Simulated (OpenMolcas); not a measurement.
Cm4+ in Cs2ZrCl6: curves along the breathing mode

Cm4+ with its 6 nearest chloride ions, on the Zr site of Cs2ZrCl6 (a = 10.407 Å, distance in the model lattice 2.446 Å). The rest of the host is ab initio model potentials to 7.6 Å and point charges beyond; the distance is set by hand and nothing relaxes. Ligand basis ANO-RCC-VDZP.

| Quantity | Value |
| --- | --- |
| Program | OpenMolcas 26.06 |
| Method | CASSCF |
| Basis | ANO-RCC-VDZP [8s7p5d3f1g] |
| Scalar Hamiltonian | DKH2, point nucleus |
| Active space | 6 electrons in 7 orbitals (5f) |
| State averaging | 2S+1 = 7 even, 7 roots; 2S+1 = 5 even, 105 roots kept (CI in the orbitals of an earlier block, 88 in the spin-orbit step); 2S+1 = 3 even, 146 roots kept (CI in the orbitals of an earlier block, 73 in the spin-orbit step); 2S+1 = 1 even, 47 roots kept (CI in the orbitals of an earlier block, 0 in the spin-orbit step) |
| Spin-orbit coupling | RASSI with atomic mean-field integrals over the reference wave functions |

Spin-free energies (labels of O, the rotations of Oh) in cm-1 above the lowest fitted minimum, as all ligands move together:

```tsv
R (Å)	7T1	7T2	7A2	5T2	5E	5T2(2)	5E(2)
2.384	10330	13700	14660	29610	30380	30830	31740
2.44	3710	6670	7520	23170	23970	24480	25120
2.496	530	3160	3930	20120	20930	21520	21960
2.552	210	2580	3260	19900	20690	21370	21690
2.609	2330	4470	5090	22080	22840	23620	23860
2.665	6390	8340	8910	26190	26900	27790	27970
2.721	12070	13870	14390	31910	32570	33560	33710
```

Cubic fits give the following; the wavenumber is harmonic, with the mass of all moving ligands, small differences in it between states hang on the degree of the fit, a number in brackets counts states of one label, and the table is a selection of at most 14 states with clean curves.

| State | R0 (Å) | Breathing mode (cm-1) | Minimum (cm-1) |
| --- | --- | --- | --- |
| 7T1 | 2.531 | 363 | 0 |
| 7T2 | 2.537 | 363 | 2440 |
| 7A2 | 2.538 | 363 | 3150 |
| 5T2 | 2.529 | 362 | 19650 |
| 5E | 2.529 | 360 | 20450 |
| 5T2(2) | 2.527 | 362 | 21090 |
| 5E(2) | 2.530 | 364 | 21460 |
| 5T1 | 2.528 | 362 | 21600 |
| 5T2(3) | 2.530 | 363 | 22380 |
| 5A1 | 2.530 | 362 | 23150 |
| 5T1(2) | 2.530 | 362 | 23170 |
| 5E(3) | 2.530 | 362 | 23250 |
| 5E(4) | 2.535 | 363 | 24420 |
| 5T1(3) | 2.535 | 361 | 24450 |

For an f ion spin-orbit coupling outweighs the ligand field, so these spin-free curves are not those of observable levels.

High states are left out of the spin-orbit mixing, so the order of close 5f levels may be wrong. Without dynamic correlation the ligand-field splitting of an f shell can come out too small, at times by half. No measured value stands beside these numbers.

Cost: 7 timed runs behind this (inputs of 15 atoms) needed 1.9 to 3.6 min of wall time each (median 2.4 min), on one thread of various Arm Neoverse and Intel Xeon processors. Launch command: `OMP_NUM_THREADS=1 MOLCAS_MEM=2457 MOLCAS_PROJECT=a pymolcas a.inp > a.log`. The machines were shared, so the times are rough.
